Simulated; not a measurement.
Es20+, 79 electrons, occupied as [Xe] 4f14 5d10 6s1.

All-electron calculation, scalar-relativistic Kohn-Sham, PBEsol, spin-polarised, spherical densities, finite nucleus; open shells are filled with parallel spins first (spin-orbit coupling, left out, can overturn this in heavy ions); Fermi nuclear charge, rms radius 5.85 fm (estimated from 0.836 A^(1/3) + 0.57 fm). Program: a radial shooting solver on a logarithmic mesh with Libxc functionals.

Energy parts (eV):
part                       energy
total                  -915933.87
kinetic                1113663.54
electron-nucleus      -2316536.58
Hartree                 300934.20
exchange-correlation    -13995.03

Orbitals (lengths in bohr, moments of r in powers of bohr):
orbital  occ.  eigenvalue (eV)       <r^4>
1s up       1        -139390.9   1.313e-07
1s down     1        -139390.7   1.313e-07
2s up       1        -27187.85  0.00001730
2s down     1        -27187.75  0.00001730
2p up       3        -22047.82  0.00001708
2p down     3        -22047.73  0.00001708
3s up       1        -7355.905   0.0006078
3s down     1        -7355.813   0.0006078
3p up       3        -5952.533   0.0007697
3p down     3        -5952.442   0.0007697
3d up       5        -4868.164   0.0006007
3d down     5        -4868.076   0.0006007
4s up       1        -2273.630     0.01175
4s down     1        -2273.497     0.01175
4p up       3        -1815.288     0.01692
4p down     3        -1815.140     0.01692
4d up       5        -1401.819     0.02066
4d down     5        -1401.657     0.02066
4f up       7        -982.4108     0.02073
4f down     7        -982.2515     0.02072
5s up       1        -844.6613      0.1776
5s down     1        -844.3412      0.1772
5p up       3        -692.2381      0.2784
5p down     3        -691.7961      0.2770
5d up       5        -542.7999      0.4377
5d down     5        -542.0934      0.4340
6s up       1        -417.0962       1.888
6s down     0        -415.0010       1.886

The highest occupied level is 6s up at -417.10 eV. Summed over all electrons, <r^2> = 14.06 bohr^2, which gives a Langevin (diamagnetic) susceptibility term of -11.1 x 10^-6 cm^3/mol. For comparison, the ionisation energy in NIST's Atomic Spectra Database is 421 eV (theoretical). In exact Kohn-Sham theory the highest level is minus the ionisation energy, but local and semilocal functionals leave it too shallow, through self-interaction and a potential that decays too fast; potentials with the right tail come closer. Spin moment in Bohr magnetons: 1.

Timing: the run behind this took 0.27 s on one thread (processor not recorded).
